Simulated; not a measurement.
Relaxation of W(CH)Me3 (C4H10W) with RKS PBE-D4/def2-SVP.

```sh
$ dft run in.yaml --threads 4 --pin off --events-out ev --progress --plain --max-ram 4787MiB
```

```yaml
crystal:
  periodic: [false, false, false]
  atoms:
    - {symbol: W, position_ang: [0.001470, 0.002330, 0.130520]}
    - {symbol: C, position_ang: [-0.001490, 0.011270, 1.994640]}
    - {symbol: H, position_ang: [-0.003140, 0.013000, 3.073540]}
    - {symbol: C, position_ang: [2.115320, -0.016110, -0.346690]}
    - {symbol: H, position_ang: [2.198670, -0.132720, -1.442480]}
    - {symbol: H, position_ang: [2.681070, -0.826890, 0.130720]}
    - {symbol: H, position_ang: [2.593390, 0.933450, -0.062540]}
    - {symbol: C, position_ang: [-1.046380, 1.835570, -0.358550]}
    - {symbol: H, position_ang: [-0.974650, 1.966490, -1.453790]}
    - {symbol: H, position_ang: [-0.637680, 2.733150, 0.123660]}
    - {symbol: H, position_ang: [-2.110710, 1.768460, -0.087280]}
    - {symbol: C, position_ang: [-1.067340, -1.824930, -0.342420]}
    - {symbol: H, position_ang: [-2.058220, -1.900230, 0.124140]}
    - {symbol: H, position_ang: [-0.492350, -2.714330, -0.043860]}
    - {symbol: H, position_ang: [-1.197950, -1.848500, -1.439590]}
basis:
  gaussian: {orbitals: def2-SVP}
hamiltonian: {xc: pbe, dispersion: d4}
scf: {lower_state_search: "off"}
output: {orbitals: {seedname: orbitals}}
relax: {f_tol: 0.02, max_steps: 100}
```

Run time 8.5 s (4 threads of Arm Neoverse V2 on a shared host).

Positions (Å) and forces (eV/Å) at steps 1, 2, 3, 4, 7 of 7:

```xyz
15
step=1 energy=-6127.1394 eV
W     0.001    0.002    0.131   -0.029   -0.016    3.771
C    -0.001    0.011    1.995    0.007   -0.028   -4.771
H    -0.003    0.013    3.074   -0.001    0.005    0.824
C     2.115   -0.016   -0.347   -1.106   -0.017    0.043
H     2.199   -0.133   -1.442    0.053   -0.016   -0.395
H     2.681   -0.827    0.131    0.121   -0.305    0.253
H     2.593    0.933   -0.063    0.098    0.351    0.157
C    -1.046    1.836   -0.359    0.600   -0.935    0.038
H    -0.975    1.966   -1.454   -0.012    0.053   -0.388
H    -0.638    2.733    0.124    0.194    0.262    0.252
H    -2.111    1.768   -0.087   -0.353   -0.098    0.157
C    -1.067   -1.825   -0.342    0.542    0.985    0.037
H    -2.058   -1.900    0.124   -0.333    0.050    0.250
H    -0.492   -2.714   -0.044    0.256   -0.252    0.167
H    -1.198   -1.849   -1.440   -0.037   -0.039   -0.394
15
step=2 energy=-6127.4123 eV
W     0.000   -0.001    0.157    0.030    0.040   -1.387
C    -0.003    0.007    1.908   -0.006    0.000    0.736
H    -0.004    0.009    3.004    0.000    0.003    0.167
C     2.025   -0.015   -0.359    0.296    0.030    0.064
H     2.181   -0.082   -1.464   -0.112    0.002    0.070
H     2.550   -0.854    0.138    0.166   -0.034    0.018
H     2.479    0.931    0.012    0.110   -0.015    0.009
C    -0.996    1.759   -0.373   -0.217    0.226    0.053
H    -1.015    1.921   -1.479    0.055   -0.103    0.094
H    -0.538    2.640    0.120   -0.053    0.152    0.020
H    -2.043    1.674   -0.003   -0.025    0.116   -0.003
C    -1.026   -1.747   -0.357   -0.114   -0.296    0.062
H    -2.021   -1.774    0.128   -0.113   -0.126    0.022
H    -0.441   -2.611    0.030   -0.074   -0.094    0.005
H    -1.149   -1.858   -1.462    0.058    0.097    0.070
15
step=3 energy=-6127.4695 eV
W     0.001    0.001    0.120   -0.007    0.000    0.143
C    -0.003    0.008    1.884    0.004   -0.004   -0.073
H    -0.006    0.011    2.983    0.000    0.002    0.035
C     2.060   -0.016   -0.342    0.021    0.017   -0.014
H     2.174   -0.084   -1.451    0.042    0.002   -0.003
H     2.611   -0.855    0.134   -0.001   -0.003   -0.008
H     2.534    0.927    0.012   -0.002   -0.013   -0.009
C    -1.015    1.788   -0.355   -0.037    0.005   -0.023
H    -1.009    1.916   -1.464   -0.023    0.036    0.004
H    -0.573    2.689    0.120    0.005    0.005   -0.007
H    -2.072    1.723   -0.007    0.026    0.005   -0.011
C    -1.041   -1.775   -0.339    0.007   -0.029   -0.016
H    -2.047   -1.826    0.128   -0.005    0.002   -0.007
H    -0.468   -2.657    0.027   -0.011    0.013   -0.010
H    -1.147   -1.849   -1.448   -0.019   -0.037   -0.003
15
step=4 energy=-6127.4711 eV
W     0.001    0.001    0.119    0.004    0.001    0.004
C    -0.002    0.008    1.883   -0.003   -0.002   -0.040
H    -0.004    0.011    2.984    0.000    0.002    0.010
C     2.063   -0.016   -0.344   -0.011    0.016   -0.003
H     2.193   -0.073   -1.452    0.006    0.000    0.010
H     2.609   -0.859    0.129    0.001   -0.006    0.000
H     2.537    0.923    0.022    0.002   -0.006    0.000
C    -1.018    1.791   -0.358   -0.016   -0.018   -0.003
H    -1.029    1.926   -1.467   -0.002    0.004    0.013
H    -0.567    2.690    0.113    0.006    0.006    0.001
H    -2.069    1.728    0.004    0.009    0.006   -0.001
C    -1.042   -1.779   -0.342    0.020   -0.001   -0.001
H    -2.051   -1.823    0.122   -0.007    0.002    0.001
H    -0.473   -2.658    0.036   -0.007    0.002   -0.001
H    -1.147   -1.870   -1.450   -0.003   -0.004    0.010
15
step=7 energy=-6127.4720 eV
W     0.000    0.000    0.107    0.001    0.000   -0.001
C    -0.004    0.008    1.869    0.000    0.002    0.010
H    -0.006    0.014    2.970    0.000   -0.001    0.002
C     2.066   -0.004   -0.344    0.013    0.005    0.001
H     2.210   -0.028   -1.451   -0.003    0.000    0.004
H     2.587   -0.877    0.106   -0.006    0.007   -0.005
H     2.558    0.908    0.062   -0.004   -0.011   -0.005
C    -1.029    1.787   -0.358   -0.010    0.011    0.003
H    -1.080    1.915   -1.467    0.001   -0.003    0.004
H    -0.536    2.679    0.085   -0.004   -0.011   -0.006
H    -2.065    1.758    0.047    0.012    0.002   -0.005
C    -1.034   -1.788   -0.343   -0.003   -0.012    0.000
H    -2.054   -1.799    0.098    0.009    0.001   -0.004
H    -0.494   -2.668    0.071   -0.006    0.007   -0.003
H    -1.117   -1.906   -1.451    0.002    0.003    0.004
```

In the def2 sets W takes a core potential; there is no spin–orbit coupling. The restricted singlet is unstable towards broken spin symmetry in Hartree–Fock (as tested in another run); at PBE-D4/def2-SVP this wasn't settled. The relaxation made no stability test and no search for a lower SCF solution.
